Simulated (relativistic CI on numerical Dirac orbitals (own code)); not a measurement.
## Rg21+: q coefficients and field-shift factors

Method of calculation: Dirac-Coulomb-Breit CI, orbitals from a KLI potential per configuration, derivatives by finite differences, unscaled Slater integrals, QED left out (own radial code, finite nucleus).

Configuration list (outside the closed core [Xe] 4f14 5d10 6p6): 5f4 6s2, 5f6, 5f5 6s, 5f3 6s2 7s, 5f2 6s2 7s2. Levels of other configurations are missing.

With x = (α/α₀)² − 1 an excitation energy changes as ω = ω₀ + qx; K = 2q/ω₀ is the relative enhancement. Terms are leading LS components, so labels can repeat. The field-shift factor is F = δν/δ⟨r²⟩ for the transition from the lowest level.

Lowest level 5f4 6s2 5I_4.

| Level | ω₀ (cm⁻¹) | q (cm⁻¹) | K | F (GHz/fm²) |
| --- | --- | --- | --- | --- |
| 5f4 6s2 3F_2 | 22768.4 | -4491 | -0.394 | 1.67 |
| 5f4 6s2 5I_5 | 44927.6 | 49230 | 2.19 | 28.5 |
| 5f4 6s2 5I_4 | 59326.4 | 43190 | 1.46 | 28.5 |
| 5f4 6s2 5F_1 | 62539.2 | 46130 | 1.48 | 30.5 |
| 5f4 6s2 5I_6 | 63670.1 | 53090 | 1.67 | 33.8 |
| 5f4 6s2 3P_0 | 67017.9 | -109.7 | -0.00327 | -3.08 |
| 5f4 6s2 3K_7 | 69132.0 | 48460 | 1.4 | 33.1 |
| 5f4 6s2 3G_3 | 69485.3 | 45910 | 1.32 | 31 |
| 5f4 6s2 5G_2 | 70722.9 | 45550 | 1.29 | 31.4 |
| 5f4 6s2 3M_8 | 72655.3 | 45930 | 1.26 | 32.6 |
| 5f4 6s2 5G_3 | 73347.4 | 46180 | 1.26 | 31.2 |
| 5f4 6s2 3P_2 | 77932.7 | 49140 | 1.26 | 33.2 |
| 5f4 6s2 3G_5 | 86817.4 | 49270 | 1.13 | 35.4 |

At this charge energies of transitions that change n are usually good to better than 1 %, and those within a shell (Δn = 0) to a few per cent. Terms inside the open d or f shell come out 10 to 20 % too wide with unscaled integrals.
